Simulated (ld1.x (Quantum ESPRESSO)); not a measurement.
# Cutoff test, actinium (Ac), TM

| Property | Result |
| --- | --- |
| Element | Ac (Z = 89) |
| Generator | ld1.x (Quantum ESPRESSO) 7.5 |
| Type | norm-conserving Troullier–Martins (Kleinman–Bylander form) |
| Functional | PBE |
| Relativity | scalar-relativistic |
| Frozen core | [Xe] 4f14 5d10 |
| Valence charge | 11 |
| Reference configuration | 5f0 6s2 6p6 6d0 7s0 7p0 (charge +3) |
| Partial waves | 6s (bound): rc 2.20 bohr; 6d (bound, empty): rc 4.05 bohr; 5f (bound, empty): rc 1.50 bohr; 6p (bound): rc 2.30 bohr |
| Local potential | the p channel |
| Core correction | none |

The pseudo-atom Hamiltonian at the reference potential is diagonalised in spherical Bessel functions j_l(qr) that vanish at 20 bohr, with q² up to the cutoff. All-electron valence levels (Ry): 6s -4.5699, 7s -1.4992, 6d -1.5379, 5f -1.5394, 6p -3.0313, 7p -1.1085.

Task: How do the lowest levels (Ry) of each channel move with the cutoff, and are there ghosts?

Result:

```json
{"cutoff (Ry)": "8", "s #1": "-4.4354", "s #2": "-1.5210", "s #3": "-0.7320", "d #1": "-1.5359", "d #2": "-0.6858", "f #1": "-0.8226", "f #2": "-0.4496", "p #1": "-2.9827", "p #2": "-1.1084", "p #3": "-0.5725", "Σ f·Δε (mRy)": "560.7"}
{"cutoff (Ry)": "15", "s #1": "-4.5542", "s #2": "-1.5502", "s #3": "-0.7410", "d #1": "-1.5379", "d #2": "-0.6875", "f #1": "-0.9005", "f #2": "-0.4791", "p #1": "-3.0211", "p #2": "-1.1143", "p #3": "-0.5744", "Σ f·Δε (mRy)": "92.5"}
{"cutoff (Ry)": "21", "s #1": "-4.5580", "s #2": "-1.5543", "s #3": "-0.7431", "d #1": "-1.5379", "d #2": "-0.6875", "f #1": "-0.9406", "f #2": "-0.4942", "p #1": "-3.0294", "p #2": "-1.1176", "p #3": "-0.5756", "Σ f·Δε (mRy)": "35.1"}
{"cutoff (Ry)": "35", "s #1": "-4.5690", "s #2": "-1.5560", "s #3": "-0.7436", "d #1": "-1.5379", "d #2": "-0.6876", "f #1": "-1.1511", "f #2": "-0.5578", "p #1": "-3.0309", "p #2": "-1.1181", "p #3": "-0.5758", "Σ f·Δε (mRy)": "4.0"}
{"cutoff (Ry)": "45", "s #1": "-4.5694", "s #2": "-1.5563", "s #3": "-0.7437", "d #1": "-1.5379", "d #2": "-0.6876", "f #1": "-1.3345", "f #2": "-0.5934", "p #1": "-3.0312", "p #2": "-1.1182", "p #3": "-0.5759", "Σ f·Δε (mRy)": "1.4"}
{"cutoff (Ry)": "60", "s #1": "-4.5698", "s #2": "-1.5563", "s #3": "-0.7437", "d #1": "-1.5379", "d #2": "-0.6876", "f #1": "-1.4773", "f #2": "-0.6133", "p #1": "-3.0313", "p #2": "-1.1182", "p #3": "-0.5759", "Σ f·Δε (mRy)": "0.2"}
{"cutoff (Ry)": "400", "s #1": "-4.5699", "s #2": "-1.5564", "s #3": "-0.7437", "d #1": "-1.5379", "d #2": "-0.6876", "f #1": "-1.5393", "f #2": "-0.6207", "p #1": "-3.0313", "p #2": "-1.1182", "p #3": "-0.5759", "Σ f·Δε (mRy)": "0.0"}
```

Result: no extra level below or beside the all-electron valence levels (s, d, f, p tested); 10 mRy is reached at 35 Ry and 1 mRy at 50 Ry.

The cutoffs count occupied waves only; the empty 5f level needs 80 Ry at the loose tolerance. Its largest configuration-test error is +1109 meV.

Timing: the run behind this took 2 s on one thread (processor not recorded).
